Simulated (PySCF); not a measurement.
Cu(AsMe3)(OH), C3H10AsCuO (singlet state).
Cartesian coordinates in Å at the PBE0-D3(BJ)/def2-SVP level; atoms count from 1:
```xyz
16
C3H10AsCuO angstrom
Cu     0.0267   -0.0175   -2.3294
As    -0.0334    0.0286   -0.0754
C     -1.1469   -1.2914    0.8165
C      1.6590   -0.2308    0.8440
C     -0.6622    1.6702    0.7527
H     -1.0905   -1.1788    1.9089
H     -0.8106   -2.2982    0.5316
H     -2.1869   -1.1666    0.4859
H      2.0789   -1.2050    0.5576
H      2.3614    0.5539    0.5308
H      1.5245   -0.1927    1.9346
H     -0.0130    2.5010    0.4427
H     -1.6842    1.8806    0.4082
H     -0.6529    1.5848    1.8490
O      0.0335    0.0230   -4.1151
H      0.5624   -0.6949   -4.4761
```

The calculation used PySCF, delta-SCF UKS SCAN, pcX-2 on the ionised atom (unc-x2c-TZVPall on a metal), pcseg-1 elsewhere, spin-free X2C. Each binding energy is the total energy of the core-ionised species, with the hole localised on one atom, minus that of the ground state; both are solved self-consistently, so orbital relaxation is included.

One binding energy is withheld.

| atom(s) | bonded to | level | binding energy (eV) |
| --- | --- | --- | --- |
| C3/C4/C5 | 3 H and As | C 1s | 290.84 |
| O15 | H and Cu | O 1s | ? |
| Cu1 | O and As | Cu 2p3/2 | 937.30 |

Problem. What is the O 1s binding energy of O15?

Solution. 535.24 eV (oxygen bonded to Cu and H).

Problem. Which photon energy gives electrons from C 1s of C3/C4/C5 a kinetic energy of 20 eV, and what is their de Broglie wavelength?

Solution. hν = 290.84 + 20 = 310.84 eV, recoil neglected; λ = 12.264 Å/√(E/eV) = 2.74 Å.

One atom of each set of topologically equivalent atoms was ionised and stands for the set; in this conformer not all members are related by symmetry, and their own values weren't computed. The 2p values add to the ΔSCF energy of one spin-free hole a correction within the shell (spin–orbit coupling, ligand field). 2p1/2 minus 2p3/2 (ligand field included): Cu 20.66 eV. Satellites of the metal's 2p lines aren't described. No level of arsenic is listed. Isolated species at its PBE0-D3(BJ)/def2-SVP geometry, gas phase. Metal 2p energies of this one-determinant scheme are less reliable than its 1s energies.

Cost: the PySCF run behind this (16 atoms in its input) took 42 s (wall time) on one thread of Intel Xeon Platinum 8375C, with a peak memory of 0.77 GiB. The host was shared with other jobs, which can slow a run.
